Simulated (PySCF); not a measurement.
Isomers of C5H8O2. Level of theory: TDDFT PBE0/def2-SVPD, vertical, gas phase, core orbitals frozen in the response (PySCF). Geometries: PBE0-D3(BJ)/def2-SVP; one conformer of each isolated species. Triplets are in the Tamm–Dancoff approximation. 'Strongest' means the level of largest summed f among the lowest 10 singlets; it needn't be the same kind of state in each.

Question: Rank by computed LUMO energy, lowest first.
A. `O1CC2(COC2)C1`
B. `C=C(C)C(=O)OC`
C. `C=CCOC(C)=O`
D. `C=CC(=O)OCC`

Answer: D (-1.41 eV), B (-1.25 eV), C (-0.19 eV), A (0.52 eV).

| SMILES | LUMO (eV) | T1 (eV) | first f ≥ 0.01 (nm) | α (au) | f (S1) | strongest (eV) | S1 mainly |
| --- | --- | --- | --- | --- | --- | --- | --- |
| C=CC(=O)OCC | -1.41 | 3.80 | 194 | 70.6 | 0.000 | 6.46 | H→L (97%) |
| C=C(C)C(=O)OC | -1.25 | 3.64 | 206 | 69.8 | 0.000 | 6.01 | H-1→L (97%) |
| C=CCOC(C)=O | -0.19 | 4.30 | 184 | 68.4 | 0.000 | 7.49 | H→L+1 (50%) |
| C1OCC12COC2 | 0.52 | 6.42 | 179 | 62.7 | 0.002 | 6.94 | H-1/H→L+1 (≥87%) |

H and L stand for HOMO and LUMO. A slash joins orbitals within 0.01 eV of each other, whose weights are summed (≥ marks a lower bound).

Timing: 4 timed runs behind this (TDDFT PBE0/def2-SVPD; inputs of 15 atoms) needed 2.8 to 3.7 min of wall time each, on one thread (processor not recorded).
